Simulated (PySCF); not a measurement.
C2H10BNO2 (SMILES CNC.OBO), singlet, at the geometry of the source list; PBE0/6-31G, ddCOSMO(toluene) (PySCF).

PySCF was given this input:
```python
from pyscf import gto, scf, dft, solvent

mol = gto.M(
    atom='''
B     0.030100   -0.662900   -1.175800
H    -0.586900   -1.682200   -1.169900
O     1.416900   -0.877000   -1.049800
H     1.925300   -0.104200   -1.298100
O    -0.403700    0.353300   -2.100300
H     0.127600    0.349400   -2.893200
C     0.260800    1.304100    0.617400
N    -0.516000    0.108200    0.325000
C    -0.548600   -0.810600    1.451800
H    -0.127300    1.835000    1.491800
H     1.291600    1.008800    0.808100
H     0.228700    1.959600   -0.250900
H    -1.457900    0.378500    0.057000
H    -0.906700   -0.319800    2.361200
H     0.459700   -1.188500    1.612600
H    -1.193500   -1.652000    1.213000
''',
    basis='6-31g',
    charge=0,
    spin=0,
    verbose=4,
)

mf = dft.RKS(mol)
mf.xc = 'pbe0'
mf = mf.ddCOSMO()
mf.with_solvent.eps = 2.3741
mf.kernel()
```

What the program printed (banner, timings and long lists left out):

```
PySCF version 2.14.0

[INPUT] verbose = 4
[INPUT] num. atoms = 16
[INPUT] num. electrons = 50
[INPUT] charge = 0
[INPUT] spin (= nelec alpha-beta = 2S) = 0
[INPUT] symmetry False subgroup None
[INPUT] Mole.unit = angstrom
[INPUT] Symbol           X                Y                Z      unit          X                Y                Z       unit  Magmom
[...]
nuclear repulsion = 264.182426082604
number of shells = 50
number of NR pGTOs = 172
number of NR cGTOs = 74
basis = 6-31g
ecp = {}

******** <class 'pyscf.solvent._attach_solvent.ddCOSMORKS'> ********
method = ddCOSMORKS
initial guess = minao
damping factor = 0
level_shift factor = 0
DIIS = <class 'pyscf.scf.diis.CDIIS'>
diis_start_cycle = 1
diis_space = 8
diis_damp = 0
SCF conv_tol = 1e-09
SCF conv_tol_grad = None
SCF max_cycles = 50
direct_scf = True
direct_scf_tol = 1e-13
XC library pyscf.dft.libxc version 7.1.2
    S. Lehtola, C. Steigemann, M. J. T. Oliveira, and M. A. L. Marques,  SoftwareX 7, 1–5 (2018)
XC functionals = pbe0
    C. Adamo and V. Barone,  J. Chem. Phys. 110, 6158 (1999)
    M. Ernzerhof and G. E. Scuseria,  J. Chem. Phys. 110, 5029 (1999)
radial grids:
    Treutler-Ahlrichs [JCP 102, 346 (1995); DOI:10.1063/1.469408] (M4) radial grids

becke partition: Becke, JCP 88, 2547 (1988); DOI:10.1063/1.454033
pruning grids: <function nwchem_prune>
grids dens level: 3
symmetrized grids: False
atomic radii adjust function: <function treutler_atomic_radii_adjust>
small_rho_cutoff = 0
******** <class 'pyscf.solvent.ddcosmo.ddCOSMO'> ********
lebedev_order = 17 (110 grids per sphere)
lmax = 6
eta = 0.1
eps = 2.3741
frozen = False
equilibrium_solvation = False
radial grids:
    Treutler-Ahlrichs [JCP 102, 346 (1995); DOI:10.1063/1.469408] (M4) radial grids

becke partition: Becke, JCP 88, 2547 (1988); DOI:10.1063/1.454033
pruning grids: <function nwchem_prune>
grids dens level: 3
symmetrized grids: False
atomic radii adjust function: <function treutler_atomic_radii_adjust>
Set gradient conv threshold to 3.16228e-05
Initial guess from minao.
tot grids = 182432
tot grids = 182428
ddCOSMO E_diel = -0.000140820133020224
Solvent Energy = -0.000140820133020224
init E= -312.418404548406
[...]
ddCOSMO E_diel = -0.0159513644062185
Solvent Energy = -0.0159513644062185
cycle= 1 E= -311.746533967358  delta_E= 0.672  |g|= 0.92  |ddm|= 3.38
[...]
ddCOSMO E_diel = -0.00587636602816486
Solvent Energy = -0.00587636602816486
cycle= 2 E= -311.618629528847  delta_E= 0.128  |g|= 1.25  |ddm|= 1.97
[...]
ddCOSMO E_diel = -0.00988818948631445
Solvent Energy = -0.00988818948631445
cycle= 3 E= -311.913275640169  delta_E= -0.295  |g|= 0.0565  |ddm|= 1.16
[...]
ddCOSMO E_diel = -0.0100328033843219
Solvent Energy = -0.0100328033843219
cycle= 4 E= -311.913881720518  delta_E= -0.000606  |g|= 0.0311  |ddm|= 0.0918
[...]
ddCOSMO E_diel = -0.0100317665286236
Solvent Energy = -0.0100317665286236
cycle= 5 E= -311.914112187842  delta_E= -0.00023  |g|= 0.00713  |ddm|= 0.0356
[...]
ddCOSMO E_diel = -0.0100095538899445
Solvent Energy = -0.0100095538899445
cycle= 6 E= -311.914123652248  delta_E= -1.15e-05  |g|= 0.00164  |ddm|= 0.00733
[...]
ddCOSMO E_diel = -0.0100055405347685
Solvent Energy = -0.0100055405347685
cycle= 7 E= -311.91412420819  delta_E= -5.56e-07  |g|= 0.00045  |ddm|= 0.00146
[...]
ddCOSMO E_diel = -0.0100064380654334
Solvent Energy = -0.0100064380654334
cycle= 8 E= -311.914124257775  delta_E= -4.96e-08  |g|= 0.000103  |ddm|= 0.000514
[...]
ddCOSMO E_diel = -0.0100068871901547
Solvent Energy = -0.0100068871901547
cycle= 9 E= -311.914124259349  delta_E= -1.57e-09  |g|= 5.35e-05  |ddm|= 0.000129
[...]
ddCOSMO E_diel = -0.0100068030347509
Solvent Energy = -0.0100068030347509
cycle= 10 E= -311.914124259925  delta_E= -5.76e-10  |g|= 2.53e-06  |ddm|= 4.6e-05
[...]
ddCOSMO E_diel = -0.0100067833734533
Solvent Energy = -0.0100067833734533
Extra cycle  E= -311.914124259927  delta_E= -1.59e-12  |g|= 2.26e-06  |ddm|= 5.05e-06
converged SCF energy = -311.914124259927
```
